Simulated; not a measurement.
Reactions of `[OH][GaH][SeH]`.

Gas-phase electronic energies from the program, PBE0-D4/def2-TZVP geometries. CCSD(T)/CBS is the MP2 limit (def2-TZVPP, def2-QZVPP) plus CCSD(T) − MP2 in def2-TZVPP, frozen cores. This one scheme is used for every species. DFT in def2-TZVPP. def2 core potentials past Kr. For Ga, Ge, In, Se outer-core shells are correlated without core-valence functions, which leaves a few kJ/mol of doubt a bond. Scalar relativity is left out up to krypton. Each species was taken in one conformer, which may not be the lowest.

```csv
reaction,HF/CBS(def2) (kcal/mol),MP2/CBS(def2) (kcal/mol),PBE0-D4 (kcal/mol),ωB97X-V (kcal/mol),CCSD(T)/CBS(def2) (kcal/mol)
`[OH][GaH][SeH]` + H–F → `[F][GaH][SeH]` + H₂O,-10.0,-5.8,-7.3,-8.0,-6.4
`[OH][GaH][SeH]` + NH₃ → `[NH2][GaH][SeH]` + H₂O,5.2,3.0,4.1,4.7,3.3
`[OH][GaH][SeH]` + `O[SiH2]C[Si](O)(O)O` → `[OH][Ga]([OH])[SeH]` + `O[SiH2]C[SiH](O)O`,18.3,16.3,17.8,17.2,17.0
`[OH][GaH][SeH]` + `F[CH2][GeH3]` → `[F][GaH][SeH]` + `O[CH2][GeH3]`,-8.1,-7.2,-7.1,-7.1,-6.8
`[OH][GaH][SeH]` + `[NH2][InH2]` → `[OH][GaH][NH][InH2]` + H₂Se,13.7,11.1,14.2,12.6,11.2
`[OH][GaH][SeH]` + H₂ → `[GaH2][SeH]` + H₂O,6.6,11.5,8.2,9.8,9.7
`[OH][GaH][SeH]` + `FC(F)(F)Cl` → `FC(F)(F)[SeH]` + `[OH][GaH][Cl]`,-8.2,-6.6,-5.8,-7.3,-6.7
`[OH][GaH][SeH]` + `Cl[CH2][GeH]([Cl])[Cl]` → `Cl[CH2][GaH][SeH]` + `[OH][GeH]([Cl])[Cl]`,3.1,5.0,4.0,4.4,4.4
```

Largest T1 diagnostic: 0.016, for `[NH2][InH2]`.

Wall times of runs on species here: PBE0-D4/def2-TZVP vibrational analysis (19 runs), 0.15 s to 3 min each. They ran on 2 to 4 threads of various AMD EPYC and Arm Neoverse processors (where recorded), plus one NVIDIA H100 GPU for one of the runs. Some shared hosts and GPUs; development build.
